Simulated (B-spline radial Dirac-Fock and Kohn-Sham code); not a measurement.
Calculated with an atomic code on a B-spline grid, using relaxed Dirac-Fock hole states (ΔSCF) with Breit and QED corrections and a finite nucleus. Correlation energy is missing from these numbers.

Q: Identify the element and charge state from the binding energies below (tabulated ground configuration; the least bound level is included).

```
level  binding energy (eV)
   M1               3540.5
   M2               3291.9
   N2               1158.3
   N3               1082.4
   N4                906.2
   N5                891.4
 N6,7                680.9
```

A: W²³⁺: Z = 74 with 51 electrons, [Kr] 4d10 4f5.

Q: Identify the element and charge state from the binding energies below (tabulated ground configuration; the least bound level is included).

```csv
level,binding energy (eV)
L2,31426.7
M1,10204.6
M3,8126.2
M5,7146.9
N2,4066.8
N3,3571.8
"N6,7",2755.8
```

A: Lr⁵⁰⁺: Z = 103 with 53 electrons, [Kr] 4d10 4f7.
